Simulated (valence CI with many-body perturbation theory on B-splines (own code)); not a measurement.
**Which ion has this spectrum?**

A relativistic CI+MBPT calculation for an atom or ion with 32 electrons gives these levels (Ry):

```csv
J,Parity,E,g
0,even,0.000,
1,even,40.163,1.49
2,even,40.633,1.16
2,odd,53.326,1.51
1,odd,54.952,1.11
2,odd,58.951,0.75
1,odd,61.226,0.84
2,odd,67.993,1.28
3,odd,68.138,1.10
1,even,72.262,0.47
2,even,72.745,1.11
3,even,80.995,1.33
2,even,81.173,1.32
2,even,81.940,1.04
```

The energies are calculated, and their last digits are not significant.

(1) Which is it?
A. Es67+
B. Lr71+
C. No70+
D. Fm68+

Results:

(1) C. No70+, ground level (4s^2 4p1/2^2) J=0.

The run behind this took 3 min on one thread of Intel Xeon 6975P-C (Granite Rapids). The host was shared with other jobs, which can slow a run.
